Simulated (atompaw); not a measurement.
# Pseudopotential generation for tantalum (Ta): PAW (atompaw), PBE, scalar-relativistic.

Ta, PAW, made with atompaw 4.2.0.5 (PBE, scalar-relativistic). Core [Xe] 4f14, reference 5d3 6s1.5 6p0 (charge +0.5). Waves: 6s (bound): rc 2.80 bohr; 6s channel at -0.1 Ry: rc 2.15 bohr; 6p (bound, empty): rc 2.80 bohr; 6p channel at 0.7 Ry: rc 2.80 bohr; 5d (bound): rc 2.80 bohr; 5d channel at -0.1 Ry: rc 2.80 bohr. Local part: ultrasoft scheme with l = 3 at -0.5 Ry, radius 2.10 bohr. Core correction: smooth core density matched at 2.50 bohr. Augmentation charge: besselshape compensation charge, radius 2.10 bohr; PAW radius 2.80 bohr; waves and projectors: custom rrkj gramschmidtortho.

All-electron outer shells of the reference configuration (PBE, scalar-relativistic, ld1.x):

```tsv
shell	level (eV)	outermost node (bohr)	outermost maximum (bohr)
4f	-28.14	–	0.44
6s	-8.44	1.32	2.71
5d	-6.91	0.65	1.58
6p	-3.89	1.59	3.66
```

Does this generation succeed?

No. atompaw 4.2.0.5 stopped with "atompaw: The overlap operator has at least one negative eigenvalue!": the overlap operator built from these waves and projectors is not positive definite.

The atompaw run behind this lasted 47 s of wall time on one thread (processor not recorded).
